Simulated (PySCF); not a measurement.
Compound: C5H14SSi.
SMILES: `CC[C@@H](C)CS[SiH3]`

Computed with PySCF at B3LYP/def2-SVPD, non-relativistic, on one gas-phase PBE0-D3(BJ)/def2-SVP geometry that isn't relaxed in the solvent. The solvent is an IEF-PCM continuum (cavity from Bondi-type radii × 1.2), and excitations are vertical TDDFT with non-equilibrium linear response and a frozen core. The model holds no explicit solvent molecules, cavitation or dispersion.

Gas-phase singlets (H = HOMO, L = LUMO):

| state | E (eV) | λ (nm) | f | leading configurations |
| --- | --- | --- | --- | --- |
| S1 | 5.444 | 228 | 0.008 | H→L 93% |
| S2 | 5.803 | 214 | 0.008 | H→L+1 54%, H→L+2 40% |
| S3 | 6.070 | 204 | 0.003 | H→L+2 56%, H→L+1 41% |
| S4 | 6.553 | 189 | 0.006 | H→L+3 87% |
| S5 | 6.715 | 185 | 0.006 | H→L+4 39%, H→L+5 26%, H→L+6 25% |

How does the list change in dichloromethane (ε = 8.93)?

| state | E (eV) | λ (nm) | f | leading configurations | change by rank (eV) |
| --- | --- | --- | --- | --- | --- |
| S1 | 5.524 | 224 | 0.013 | H→L 90% | +0.080 |
| S2 | 5.851 | 212 | 0.013 | H→L+1 90% | +0.048 |
| S3 | 6.226 | 199 | 0.004 | H→L+2 96% | +0.156 |
| S4 | 6.716 | 185 | 0.007 | H→L+3 60%, H→L+4 16%, H→L+5 15% | +0.163 |
| S5 | 6.808 | 182 | 0.012 | H→L+4 57%, H→L+3 31%, H→L+5 8% | +0.093 |

The ground-state energy changes by -0.087 eV from gas to dichloromethane. By how much does the total energy of gas-phase S4 change?

E(S4) = E(S0) + excitation energy, so it changes by -0.087 + 0.163 = +0.076 eV: it isn't lowered at all, while the ground state is. This is the vertical state, with the slow part of the continuum still set for S0.

How do the frontier levels move from gas to dichloromethane?

```csv
orbital,gas (eV),solvent (eV),change (eV)
LUMO+2,0.25,0.35,+0.10
LUMO+1,0.15,0.23,+0.08
LUMO,-0.10,-0.03,+0.07
HOMO,-6.65,-6.69,-0.04
HOMO-1,-8.20,-8.16,+0.04
HOMO-2,-8.91,-8.69,+0.22
HOMO-3,-9.08,-8.84,+0.24
```

The HOMO–LUMO gap goes from 6.55 to 6.65 eV.

Shape of the structure used: `[CH3:1][CH2:2][C@@H:3]([CH3:4])[CH2:5][S:6][SiH3:7]`: C1–C2–C3–C4 -63°, C2–C3–C5–S6 173°, C3–C5–S6–Si7 -67°.

Time and hardware: of two timed runs behind this (TDDFT B3LYP/def2-SVPD; inputs of 21 atoms), the shorter needed 2.1 min of wall time and the longer 5.3 min, on one thread of Intel Xeon at 2.5 GHz. The hosts were shared with other jobs.
